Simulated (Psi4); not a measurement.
Here is a job for Psi4.
```
memory 2 GB

molecule {
1 2
  C    -0.13363712   -1.41754127   -0.60526371
  C    -0.06511180   -0.06443955    0.04586154
  C    -0.37259502    1.10974039   -0.96077782
  C     1.40168588    0.33293502    0.46677163
  O    -0.86078172    0.11297310    1.13132801
  H     0.52990098   -1.47886882   -1.46333734
  H     0.14109790   -2.20764778    0.09730148
  H    -1.14863080   -1.64298624   -0.94038737
  H    -0.32347489    2.07647378   -0.46697599
  H     0.31594196    1.08007608   -1.79774213
  H    -1.39924527    0.94557658   -1.29209326
  H     2.05964109    0.31665984   -0.39479814
  H     1.70328719   -0.41275618    1.20413973
  H     1.42560446    1.31070200    0.94029682
  H    -1.39992054   -0.65518153    1.38342231
}

set basis 6-31g*
set reference uks

energy('b3lyp')
print_variables()
```

Problem. What does this run give for the <S^2>, nuclear repulsion energy, number of basis functions, total energy?

Solution. 
```
Item                                Value
-------------------------  --------------
<S^2>                               0.753
nuclear repulsion energy      200.2782 Eh
number of basis functions              95
total energy               -233.321600 Ha
```

These values belong to the state on which the SCF converged, which isn't shown to be the lowest.

Problem. Roughly what does it cost on one core?

Solution. very roughly 30 core-seconds.
